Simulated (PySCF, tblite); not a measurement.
Parent: `[CH3:1][C:2](=[O:3])[c:4]1[cH:5][o:6][cH:7][p:8]1` with C1–C2–C4–C5 180°, C5H5O2P.

Computed geometry: GFN2-xTB, gas phase. One conformer each, not checked by frequencies here.

```csv
coordinate of the parent,value
C1–C2,1.505 Å
C2=O3,1.210 Å
C2–C4,1.471 Å
C4–C5,1.370 Å
C5–O6,1.320 Å
O6–C7,1.342 Å
C7–P8,1.707 Å
C4–P8,1.783 Å
C1–C2–O3,123.5°
C1–C2–C4,114.9°
O3–C2–C4,121.7°
C2–C4–C5,123.1°
C2–C4–P8,127.0°
C5–C4–P8,109.9°
C4–C5–O6,115.7°
C5–O6–C7,111.3°
O6–C7–P8,116.1°
C4–P8–C7,87.0°
```

How does the shared frame change in `[CH3:1][O:2][C:3](=[O:4])[c:5]1[cH:6][o:7][cH:8][p:9]1` with C1–O2–C3–O4 0°, O2–C3–C5–C6 180°, C5H5O3P? Atoms pair as C2 = C3, O3 = O4, C4 = C5, C5 = C6, O6 = O7, C7 = C8, P8 = P9 (parent first).

| parent | relative | value in the relative | change |
| --- | --- | --- | --- |
| C2=O3 | C3=O4 | 1.205 Å | -0.005 |
| C2–C4 | C3–C5 | 1.462 Å | -0.009 |
| C4–C5 | C5–C6 | 1.366 Å | -0.004 |
| C5–O6 | C6–O7 | 1.321 Å | +0.001 |
| O6–C7 | O7–C8 | 1.342 Å | 0.000 |
| C7–P8 | C8–P9 | 1.711 Å | +0.004 |
| C4–P8 | C5–P9 | 1.778 Å | -0.005 |
| O3–C2–C4 | O4–C3–C5 | 126.2° | +4.5 |
| C2–C4–C5 | C3–C5–C6 | 126.0° | +2.9 |
| C2–C4–P8 | C3–C5–P9 | 122.9° | -4.1 |
| C5–C4–P8 | C6–C5–P9 | 111.1° | +1.2 |
| C4–C5–O6 | C5–C6–O7 | 114.8° | -0.9 |
| C5–O6–C7 | C6–O7–C8 | 111.5° | +0.2 |
| O6–C7–P8 | O7–C8–P9 | 116.4° | +0.3 |
| C4–P8–C7 | C5–P9–C8 | 86.3° | -0.7 |

Of the parent's bonds, C2–C4 changes most (-0.009 Å). Bonds of the relative outside the shared frame: C1–O2 1.418, O2–C3 1.342 Å. Point group Cs → Cs.

How does the shared frame change in `[F:1][c:2]1[cH:3][o:4][cH:5][p:6]1`, C3H2FOP? Atoms pair as C4 = C2, C5 = C3, O6 = O4, C7 = C5, P8 = P6 (parent first).

```csv
parent,relative,value in the relative,change
C4–C5,C2–C3,1.360 Å,-0.010
C5–O6,C3–O4,1.331 Å,+0.011
O6–C7,O4–C5,1.336 Å,-0.006
C7–P8,C5–P6,1.710 Å,+0.003
C4–P8,C2–P6,1.775 Å,-0.008
C5–C4–P8,C3–C2–P6,112.4°,+2.5
C4–C5–O6,C2–C3–O4,113.6°,-2.1
C5–O6–C7,C3–O4–C5,111.6°,+0.3
O6–C7–P8,O4–C5–P6,116.9°,+0.8
C4–P8–C7,C2–P6–C5,85.5°,-1.5
```

Of the parent's bonds, C4–C5 and C5–O6 change most and about equally (-0.010 to +0.011 Å). Bonds of the relative outside the shared frame: F1–C2 1.339 Å. Point group Cs → Cs.

How does the shared frame change in `[CH3:1][C:2](=[O:3])[c:4]1[p:5][cH:6][o:7][c:8]1[F:9]` with C1–C2–C4–P5 180°, C5H4FO2P? Atoms pair as C1 = C1, C2 = C2, O3 = O3, C4 = C4, C5 = C8, O6 = O7, C7 = C6, P8 = P5 (parent first).

| parent | relative | value in the relative | change |
| --- | --- | --- | --- |
| C1–C2 | C1–C2 | 1.502 Å | -0.003 |
| C2=O3 | C2=O3 | 1.209 Å | -0.001 |
| C2–C4 | C2–C4 | 1.469 Å | -0.002 |
| C4–C5 | C4–C8 | 1.363 Å | -0.007 |
| C5–O6 | C8–O7 | 1.319 Å | -0.001 |
| O6–C7 | O7–C6 | 1.351 Å | +0.009 |
| C7–P8 | C6–P5 | 1.708 Å | +0.001 |
| C4–P8 | C4–P5 | 1.789 Å | +0.006 |
| C1–C2–O3 | C1–C2–O3 | 123.9° | +0.4 |
| C1–C2–C4 | C1–C2–C4 | 117.0° | +2.1 |
| O3–C2–C4 | O3–C2–C4 | 119.1° | -2.6 |
| C2–C4–C5 | C2–C4–C8 | 130.5° | +7.4 |
| C2–C4–P8 | C2–C4–P5 | 120.2° | -6.8 |
| C5–C4–P8 | C8–C4–P5 | 109.3° | -0.6 |
| C4–C5–O6 | C4–C8–O7 | 117.2° | +1.5 |
| C5–O6–C7 | C8–O7–C6 | 110.1° | -1.2 |
| O6–C7–P8 | O7–C6–P5 | 116.5° | +0.4 |
| C4–P8–C7 | C4–P5–C6 | 86.9° | -0.1 |

Of the parent's bonds, O6–C7 changes most (+0.009 Å). Bonds of the relative outside the shared frame: C8–F9 1.328 Å. Point group Cs → Cs.

Cost: of two of the runs behind this (inputs of 13 to 14 atoms), the longer, 20 s, on one thread of Arm Neoverse V1 (where recorded). Some hosts were shared with other jobs, which can slow a run.
